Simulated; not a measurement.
Values are calculated unless marked as measured or tabulated.
Re, 75 electrons, occupied as [Xe] 4f14 5d5 6s2. Level of theory: Dirac Kohn-Sham, PBE, spin-unpolarised, spherical densities, finite nucleus; open shells are shared between the two j in proportion to 2j + 1; Fermi nuclear charge, rms radius 5.3698 fm (a radial shooting solver on a logarithmic mesh with Libxc functionals).

Normalised radial functions P(r) = r R(r) (large component), r in bohr:

r           6s1/2
0.001276   0.0249
0.001497   0.0279
0.001757   0.0312
0.002062   0.0347
0.002419   0.0384
0.002839   0.0422
0.003332   0.0461
0.00391    0.0499
0.004625   0.0536
0.005428   0.0566
0.00637    0.0587
0.007475   0.0596
0.008772   0.0587
0.01029    0.0557
0.01208    0.0498
0.01418    0.0406
0.01677    0.0270
0.01968    0.0102
0.02309   -0.0099
0.0271    -0.0324
0.0318    -0.0552
0.03732   -0.0755
0.0438    -0.0893
0.05139   -0.0925
0.0608    -0.0800
0.07135   -0.0510
0.08372   -0.0067
0.09825    0.0464
0.1153     0.0967
0.1353     0.1287
0.1588     0.1276
0.1863     0.0851
0.2204     0.0017
0.2587    -0.0928
0.3035    -0.1681
0.3562    -0.1907
0.418     -0.1417
0.4906    -0.0283
0.5757     0.1159
0.6756     0.2422
0.7991     0.3050
0.9378     0.2698
1.101      0.1425
1.291     -0.0496
1.516     -0.2628
1.779     -0.4524
2.087     -0.5849
2.449     -0.6439
2.897     -0.6267
3.4       -0.5492
3.99      -0.4358
4.682     -0.3135
5.495     -0.2039
6.448     -0.1185
7.567     -0.0604
8.88      -0.0265
10.5      -0.0093
12.33     -0.0028
14.47     -0.0007
16.98     -0.0001

6s1/2: eigenvalue -5.946 eV, 5 radial nodes at r = 0.0214, 0.0855, 0.221, 0.507, 1.24 bohr, <r> = 3.07 bohr, 90 % of the charge inside 4.58 bohr.

Run time: the run behind this took 0.25 s of wall time on one thread of Arm Neoverse N1. The host was shared with other jobs, which can slow a run.
